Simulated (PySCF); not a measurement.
A side-by-side comparison of computed properties.

First species: C6H14OSSi.
Geometry (GFN2-xTB, Å), atoms numbered from 1 in this order:
```xyz
23
C6H14OSSi angstrom
C      3.0536    0.1792    0.5747
C      2.9580    0.4401   -0.7170
S      1.7830   -0.2134   -1.8433
C      0.9324   -1.4963   -0.8575
O      0.1747   -1.0144    0.1740
Si    -1.1150    0.0179    0.1103
C     -2.3848   -0.6105   -1.1673
C     -1.7368   -0.0938    1.8982
C     -0.5819    1.7954   -0.3259
H      2.3761   -0.4778    1.0897
H      3.8272    0.6360    1.1678
H      3.6245    1.1196   -1.2254
H      1.7053   -2.1577   -0.4559
H      0.3263   -2.0334   -1.5949
H     -3.3277   -0.0794   -1.0931
H     -2.0196   -0.4814   -2.1831
H     -2.5933   -1.6679   -1.0254
H     -2.0248   -1.1045    2.1675
H     -2.6022    0.5451    2.0321
H     -0.9760    0.2300    2.6007
H      0.3074    2.0799    0.2308
H     -0.3502    1.9016   -1.3822
H     -1.3611    2.5125   -0.0873
```

Second species: C8H10F2.
SMILES: `C=C/C(C=C(F)F)=C\CC`

Levels: PBE0/pcSseg-1 for dipole moment, HOMO energy, LUMO energy and HOMO–LUMO gap; GFN2-xTB for rotational constant A and rotational constant C. Geometries: GFN2-xTB. All species are isolated and taken at one optimised geometry, non-relativistic unless stated; the electronic structure was computed with PySCF and density fitting.

Dipoles, sizes and rotational constants follow the conformer. The torsions of the flexible species, by atom-mapped SMILES:
- `[CH2:1]=[CH:2][S:3][CH2:4][O:5][Si:6]([CH3:7])([CH3:8])[CH3:9]`: C1–C2–S3–C4 -8°, C2–S3–C4–O5 67°, S3–C4–O5–Si6 60°, C4–O5–Si6–C7 51°
- `[CH2:1]=[CH:2]/[C:3]([CH:4]=[C:5]([F:6])[F:7])=[CH:8]\[CH2:9][CH3:10]`: C1–C2–C3–C4 43°, C2–C3–C4–C5 25°, C3–C8–C9–C10 -109°

Values for the first species:

- Dipole moment: 0.66 D
- HOMO energy: -6.39 eV
- LUMO energy: 0.17 eV
- HOMO–LUMO gap: 6.56 eV
- Rotational constant A: 1.768 GHz
- Rotational constant C: 0.689 GHz

(1) Estimate the same properties for the second species, and the change in each.

Results:

(1) 
| property | first | second | second less first |
| --- | --- | --- | --- |
| dipole moment | 0.66 D | 1.81 D | +1.15 D |
| HOMO energy | -6.39 eV | -6.34 eV | +0.05 eV |
| LUMO energy | 0.17 eV | -0.87 eV | -1.04 eV |
| HOMO–LUMO gap | 6.56 eV | 5.47 eV | -1.09 eV |
| rotational constant A | 1.768 GHz | 2.364 GHz | +0.596 GHz |
| rotational constant C | 0.689 GHz | 0.577 GHz | -0.112 GHz |

On the first: A dipole of 0.66 D is allowed in C1, and pure rotational transitions are dipole-allowed. The dipole matches unit charges of opposite sign 0.14 Å apart (1 e·Å = 4.8032 D).

On the second: A dipole of 1.81 D is allowed in C1, and pure rotational transitions are dipole-allowed. The dipole equals about 6.0 × 10⁻³⁰ C·m (1 D = 3.33564 × 10⁻³⁰ C·m).

Time and hardware: of two timed runs behind this (PBE0/pcSseg-1 NMR shielding; inputs of 20 to 23 atoms), the shorter took 46 s of wall time and the longer 54 s, on one thread of Arm Neoverse V1 or Arm Neoverse V2. The hosts were shared, so the times are rough.
